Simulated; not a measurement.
Species: Lv II. Configuration: [Rn] 5f14 6d10 7s1 7p4 (not the ground configuration).

Method: scalar-relativistic Kohn-Sham, LDA (Slater exchange, Perdew-Wang correlation), spin-unpolarised, spherical densities, finite nucleus; Fermi nuclear charge, rms radius 6.12 fm (estimated from 0.836 A^(1/3) + 0.57 fm); computed with a radial shooting solver on a logarithmic mesh with Libxc functionals.

Energy parts (hartree):
| part | energy |
|---|---|
| total | -51619.6145 |
| kinetic | 70640.4843 |
| electron-nucleus | -139615.9184 |
| Hartree | 18062.1570 |
| exchange-correlation | -706.3375 |

Orbitals (lengths in bohr, moments of r in powers of bohr; r(90%) holds 90 % of the orbital's charge):
| orbital | occ. | eigenvalue (hartree) | r(90%) | <r> | <r^2> |
|---|---|---|---|---|---|
| 1s | 2 | -7785.436 | 0.0176 | 0.009139 | 0.0001235 |
| 2s | 2 | -1614.802 | 0.0611 | 0.03844 | 0.001786 |
| 2p | 6 | -1180.402 | 0.0654 | 0.03967 | 0.001944 |
| 3s | 2 | -437.1825 | 0.149 | 0.1009 | 0.01173 |
| 3p | 6 | -321.9139 | 0.168 | 0.1118 | 0.01457 |
| 3d | 10 | -257.1078 | 0.160 | 0.1037 | 0.01255 |
| 4s | 2 | -127.7036 | 0.308 | 0.2151 | 0.05231 |
| 4p | 6 | -90.46899 | 0.353 | 0.2448 | 0.06807 |
| 4d | 10 | -65.87416 | 0.372 | 0.2532 | 0.07359 |
| 4f | 14 | -43.72562 | 0.363 | 0.2393 | 0.06586 |
| 5s | 2 | -34.88610 | 0.592 | 0.4214 | 0.1986 |
| 5p | 6 | -22.33248 | 0.696 | 0.4927 | 0.2724 |
| 5d | 10 | -13.23584 | 0.794 | 0.5531 | 0.3460 |
| 6s | 2 | -7.41730 | 1.18 | 0.8406 | 0.7861 |
| 5f | 14 | -5.01083 | 0.955 | 0.6400 | 0.4730 |
| 6p | 6 | -3.85726 | 1.48 | 1.048 | 1.226 |
| 6d | 10 | -1.34382 | 2.04 | 1.392 | 2.200 |
| 7s | 1 | -1.13916 | 2.73 | 1.915 | 4.095 |
| 7p | 4 | -0.48531 | 4.01 | 2.755 | 8.542 |

The highest occupied level is 7p at -13.206 eV. Summed over all electrons, <r^2> = 83.73 bohr^2, which gives a Langevin (diamagnetic) susceptibility term of -66.3 x 10^-6 cm^3/mol. The electron density at the nucleus is 5.886e+07 e/bohr^3 (large components only).

Run time: the run behind this took 0.24 s on one thread (processor not recorded).
